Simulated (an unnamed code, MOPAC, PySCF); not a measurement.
dilithium stannole Li2[C4H4Sn], neutral singlet in the gas phase. In the def2 sets core potentials replace the inner electrons of Sn.

Z-matrix (Å, degrees):
```
C
H 1 1.1059
C 1 1.4299 2 123.77
H 3 1.1042 1 117.74 2 0.01
C 1 1.4504 2 120.00 3 179.99
H 5 1.1059 1 120.00 2 0.00
C 5 1.4299 6 123.77 1 179.99
H 7 1.1042 5 117.74 6 -0.01
Li 5 2.0861 6 125.92 1 -85.56
Li 1 2.0862 2 125.92 5 -85.56
Sn 3 2.2387 4 125.81 1 -179.99
```
Charge 0, multiplicity 1.

All levels are single points at this geometry (PBE-D3(BJ)/def2-SVP); Pople sets use spherical d functions. Orbital energies aren't observables, and empty levels follow the basis.

```
level                                  HOMO (eV)  LUMO (eV)  gap (eV)  dipole (D)  vertical IE, Delta-SCF (eV)
-------------------------------------  ---------  ---------  --------  ----------  ---------------------------
B3LYP-D3(BJ)/def2-SVPD in unnamed          -4.66      -0.90      3.77        3.87                         6.56
PBE-D3(BJ)/def2-SVPD in unnamed            -4.12      -1.20      2.92        3.87                         6.58
PBE0-D3(BJ)/def2-SVPD in unnamed           -4.85      -0.67      4.17        3.98                            –
B3LYP/6-31G* (LANL2DZ on Sn) in PySCF      -4.61      -0.85      3.76        3.98                         6.51
HF/6-31G* (LANL2DZ on Sn) in PySCF         -6.04       0.89      6.93        4.40                         5.47
AM1 in MOPAC                               -6.68       0.24      6.92        7.88                            –
PM3 in MOPAC                               -7.30      -1.40      5.90        6.63                            –
PM6 in MOPAC                               -6.14       0.47      6.61        5.40                            –
PM7 in MOPAC                               -5.25       2.25      7.50        0.32                            –
```

The unnamed code is an electronic-structure program.
